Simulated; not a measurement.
Fm III, 98 electrons, occupied as [Rn] 5f12.

All-electron calculation, Dirac Kohn-Sham, BLYP, spin-unpolarised, spherical densities, finite nucleus; open shells fill j = l - 1/2 first; Fermi nuclear charge, rms radius 5.89 fm (estimated from 0.836 A^(1/3) + 0.57 fm). Program: a radial shooting solver on a logarithmic mesh with Libxc functionals.

Energy parts (hartree):
| part | energy |
|---|---|
| total | -34881.9478 |
| kinetic | 44893.7589 |
| electron-nucleus | -92020.8640 |
| Hartree | 12807.1878 |
| exchange-correlation | -562.0304 |

Orbitals (lengths in bohr, moments of r in powers of bohr; <r^-3> diverges for s and p1/2; r(max) is where P^2 peaks):
| orbital | occ. | eigenvalue (hartree) | r(max) | <r^4> | <r^-3> | <r^2> |
|---|---|---|---|---|---|---|
| 1s1/2 | 2 | -5224.358 | 0.006922 | 1.242e-07 | - | 0.0002052 |
| 2s1/2 | 2 | -1008.489 | 0.04254 | 0.00001608 | - | 0.002977 |
| 2p1/2 | 2 | -976.9290 | 0.02951 | 8.901e-06 | - | 0.002004 |
| 2p3/2 | 4 | -762.0370 | 0.03955 | 0.00001967 | 48070 | 0.003159 |
| 3s1/2 | 2 | -261.4849 | 0.1207 | 0.0005711 | - | 0.01934 |
| 3p1/2 | 2 | -246.6866 | 0.1110 | 0.0004748 | - | 0.01718 |
| 3p3/2 | 4 | -196.1027 | 0.1307 | 0.0008435 | 12370 | 0.02321 |
| 3d3/2 | 4 | -172.7499 | 0.09982 | 0.0005219 | 2221 | 0.01722 |
| 3d5/2 | 6 | -163.0293 | 0.1049 | 0.0006112 | 1620 | 0.01880 |
| 4s1/2 | 2 | -70.04464 | 0.2676 | 0.01113 | - | 0.08818 |
| 4p1/2 | 2 | -63.12855 | 0.2626 | 0.01105 | - | 0.08689 |
| 4p3/2 | 4 | -49.39737 | 0.2999 | 0.01838 | 3419 | 0.1126 |
| 4d3/2 | 4 | -38.45901 | 0.2864 | 0.01837 | 586.6 | 0.1096 |
| 4d5/2 | 6 | -36.02119 | 0.2967 | 0.02099 | 414.9 | 0.1174 |
| 4f5/2 | 6 | -21.60456 | 0.2475 | 0.01954 | 107.6 | 0.1062 |
| 4f7/2 | 8 | -20.92750 | 0.2519 | 0.02082 | 99.50 | 0.1098 |
| 5s1/2 | 2 | -16.45366 | 0.5443 | 0.1814 | - | 0.3603 |
| 5p1/2 | 2 | -13.58874 | 0.5550 | 0.2090 | - | 0.3835 |
| 5p3/2 | 4 | -10.03003 | 0.6292 | 0.3532 | 880.0 | 0.4979 |
| 5d3/2 | 4 | -5.83284 | 0.6658 | 0.5458 | 129.4 | 0.6026 |
| 5d5/2 | 6 | -5.30706 | 0.6891 | 0.6373 | 89.59 | 0.6500 |
| 6s1/2 | 2 | -2.71857 | 1.143 | 4.521 | - | 1.766 |
| 6p1/2 | 2 | -1.86943 | 1.238 | 7.368 | - | 2.211 |
| 6p3/2 | 4 | -1.32976 | 1.461 | 15.60 | 122.1 | 3.193 |
| 5f5/2 | 6 | -0.74735 | 0.8182 | 4.993 | 12.15 | 1.483 |
| 5f7/2 | 6 | -0.67521 | 0.8361 | 6.146 | 10.77 | 1.617 |

The highest occupied level is 5f7/2 at -18.373 eV. For comparison, the ionisation energy in NIST's Atomic Spectra Database is 23.2 eV (semi-empirical). In exact Kohn-Sham theory the highest level is minus the ionisation energy, but local and semilocal functionals leave it too shallow, through self-interaction and a potential that decays too fast; potentials with the right tail come closer. The electron density at the nucleus is 1.218e+07 e/bohr^3. The density falls to 0.001 e/bohr^3 at r = 3.54 bohr. Summed over all electrons, <r^2> = 52.95 bohr^2, which gives a Langevin (diamagnetic) susceptibility term of -41.9 x 10^-6 cm^3/mol.

Beside tabulated values, note that spin-unpolarised runs miss the spin-polarisation part of the exchange energy of open shells.

Cost: the run behind this took 0.38 s on one thread (processor not recorded).
